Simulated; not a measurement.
Program: an electronic-structure code.

Input file:

```yaml
crystal:
  periodic: [false, false, false]
  atoms:
    - { symbol: Si, position_ang: [-0.975995, 0.547713, 0.35216] }
    - { symbol: Si, position_ang: [0.474455, -1.279318, 0.31792] }
    - { symbol: F, position_ang: [-2.097972, 0.52665, -0.801182] }
    - { symbol: F, position_ang: [-1.747982, 0.701632, 1.758162] }
    - { symbol: F, position_ang: [-0.181969, 1.969693, 0.165834] }
    - { symbol: H, position_ang: [1.02061, 1.615309, -1.142372] }
    - { symbol: F, position_ang: [1.240591, 0.870812, -1.662815] }
    - { symbol: H, position_ang: [-0.091608, -2.30394, 1.240823] }
    - { symbol: H, position_ang: [0.565141, -1.822247, -1.058915] }
    - { symbol: H, position_ang: [1.79453, -0.826304, 0.830484] }
basis:
  gaussian: { orbitals: def2-SVP }
hamiltonian:
  xc: b3lyp
  dispersion: d4
neb:
  order_check: false
  images: 4
  f_tol: 0.03
  max_iterations: 8
  climbing: false
  final_atoms:
    - { symbol: Si, position_ang: [-0.975995, 0.547713, 0.35216] }
    - { symbol: Si, position_ang: [0.474455, -1.279318, 0.31792] }
    - { symbol: F, position_ang: [-2.097972, 0.52665, -0.801182] }
    - { symbol: F, position_ang: [-1.747982, 0.701632, 1.758162] }
    - { symbol: F, position_ang: [-0.181969, 1.969693, 0.165834] }
    - { symbol: H, position_ang: [1.02061, 1.615309, -1.142372] }
    - { symbol: F, position_ang: [1.240591, 0.870812, -1.662815] }
    - { symbol: H, position_ang: [-0.091608, -2.30394, 1.240823] }
    - { symbol: H, position_ang: [0.565141, -1.822247, -1.058915] }
    - { symbol: H, position_ang: [1.79453, -0.826304, 0.830484] }
  initial_path: idpp
```

Run as:

```bash
$ dft run input.yaml --threads 2 --pin off --max-ram 3072MiB --backend cpu --events-out ev --progress --plain --runs-dir out
```

Task: Does this input run?

Result: The program refused the input.

```
Error: invalid value for `neb.final_atoms`: is identical to crystal.atoms — the two endpoints must differ for a path to exist
```

Time and hardware: the B3LYP-D4/def2-SVP path search behind this (10 atoms in its input) lasted 0.02 s of wall time on 2 threads of Intel Xeon Platinum 8375C (Ice Lake). The host was shared, so the time is rough. The program was a development build.
